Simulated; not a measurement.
All-electron atom: Mn3+ in [Ar] 3d4.

Calculated with a radial shooting solver on a logarithmic mesh with Libxc functionals: non-relativistic Kohn-Sham, TPSS, spin-polarised, spherical densities, point nucleus; open shells are filled with parallel spins first; meta-GGA in the generalised Kohn-Sham scheme.

Energy parts (hartree):
total: -1148.92422
kinetic: 1148.05965
electron-nucleus: -2700.64901
Hartree: 454.74185
exchange-correlation: -51.07672

Orbitals (lengths in bohr, moments of r in powers of bohr):
orbital  occ.  eigenvalue (hartree)       <r^4>
1s up       1             -236.0720  0.00006582
1s down     1             -236.0726  0.00006582
2s up       1             -28.40474     0.01543
2s down     1             -28.33494     0.01531
2p up       3             -24.48764     0.01172
2p down     3             -24.43205     0.01159
3s up       1              -4.51448       1.105
3s down     1              -4.33482       1.128
3p up       3              -3.38674       1.468
3p down     3              -3.20682       1.529
3d up       4              -1.57946       3.782
3d down     0              -1.40798       4.573

The highest occupied level is 3d up at -42.979 eV. Spin moment in Bohr magnetons: 4. Virial ratio -V/T = 2.00075. For comparison, the ionisation energy in NIST's Atomic Spectra Database is 51.2 eV (semi-empirical). In exact Kohn-Sham theory the highest level is minus the ionisation energy, but local and semilocal functionals leave it too shallow, through self-interaction and a potential that decays too fast; potentials with the right tail come closer. The spin density at the nucleus is -0.888 e/bohr^3 (1s -0.024, 2s -1.554, 3s 0.691), a Fermi contact field of -46.5 T.

Run time: the calculation behind this took 0.18 s of wall time on one thread (processor not recorded).
